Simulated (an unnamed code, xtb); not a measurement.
## C2H3InO: which of two structures lies lower

Structure I is a singlet given by its coordinates and structure II is `C=C[O][In]`, a singlet. Both are isolated molecules in the gas phase, relaxed with PBE0-D3(BJ)/def2-SVP; the shapes shown needn't be the lowest conformers.

I (Å):

```xyz
7

C    -0.7167   -0.3087   -0.3095
C     0.5547   -0.5946   -1.0482
In    1.9204   -1.7171   -2.5368
O     1.5563    0.0987   -0.8473
H    -1.5197   -0.1147   -1.0389
H    -0.6090    0.5468    0.3782
H    -1.0196   -1.2109    0.2463
```

Close contacts (Å): C1–C2 1.50, C2–In3 2.31, C2–O4 1.23, In3–O4 2.51, C1–H5 1.10, C1–H6 1.10, C1–H7 1.10.

II (Å):

```xyz
7

C    -0.5999   -0.5166   -0.7609
C     0.3208   -0.0343   -1.6129
In    1.0570   -1.5760    1.8052
O    -0.3957   -1.0589    0.4267
H    -1.6641   -0.4726   -1.0512
H     0.0124    0.3900   -2.5696
H     1.3901   -0.0518   -1.3784
```

Task: Which of the two would you expect CCSD(T)/def2-TZVP electronic energies to favour?

Result: Structure II; the calculation gives E(II) − E(I) = −16.1 kcal/mol.

The same difference at several levels:

```json
{"level": "GFN2-xTB", "geometry": "GFN2-xTB", "E(II) − E(I) (kcal/mol)": "−30.8", "departure from the last row (kcal/mol)": "−14.7", "job, with rough time for the two": "optimisation"}
{"level": "HF/STO-3G", "geometry": "GFN2-xTB", "E(II) − E(I) (kcal/mol)": "−8.2", "departure from the last row (kcal/mol)": "+7.9", "job, with rough time for the two": "single point, 2.9 s"}
{"level": "r2SCAN-D4/def2-SVP", "geometry": "GFN2-xTB", "E(II) − E(I) (kcal/mol)": "−16.7", "departure from the last row (kcal/mol)": "−0.6", "job, with rough time for the two": "single point, 5 s"}
{"level": "PBE0-D3(BJ)/def2-SVP", "geometry": "PBE0-D3(BJ)/def2-SVP", "E(II) − E(I) (kcal/mol)": "−16.4", "departure from the last row (kcal/mol)": "−0.3", "job, with rough time for the two": "optimisation, 87 s"}
{"level": "HF/def2-TZVP", "geometry": "PBE0-D3(BJ)/def2-SVP", "E(II) − E(I) (kcal/mol)": "−18.6", "departure from the last row (kcal/mol)": "−2.5", "job, with rough time for the two": "part of the CCSD(T) run"}
{"level": "MP2/def2-TZVP", "geometry": "PBE0-D3(BJ)/def2-SVP", "E(II) − E(I) (kcal/mol)": "−17.3", "departure from the last row (kcal/mol)": "−1.2", "job, with rough time for the two": "part of the CCSD(T) run"}
{"level": "CCSD(T)/def2-TZVP", "geometry": "PBE0-D3(BJ)/def2-SVP", "E(II) − E(I) (kcal/mol)": "−16.1", "departure from the last row (kcal/mol)": "", "job, with rough time for the two": "single point, 2.6 min"}
```

The levels shown agree on the order. The largest departure from CCSD(T)/def2-TZVP is that of GFN2-xTB, 14.7 kcal/mol.

With harmonic frequencies from PBE0-D3(BJ)/def2-SVP (ideal gas, rigid rotor, one conformer each, 298.15 K, 1 atm): the zero-point term adds +0.5 kcal/mol; ΔH is −15.8 and ΔG −16.2 kcal/mol.

The correlated steps freeze 7 core orbitals; the filled d shell of In is correlated, in a basis made for valence electrons. Atoms past krypton carry core potentials in the def2 sets, other sets are all-electron and non-relativistic, and no spin–orbit term is included. Run with the unnamed code, xtb 6.7.1; the last row on 2 threads of Intel(R) Xeon(R) Processor @ 2.50GHz (Skylake/Cascade Lake) on a shared host.
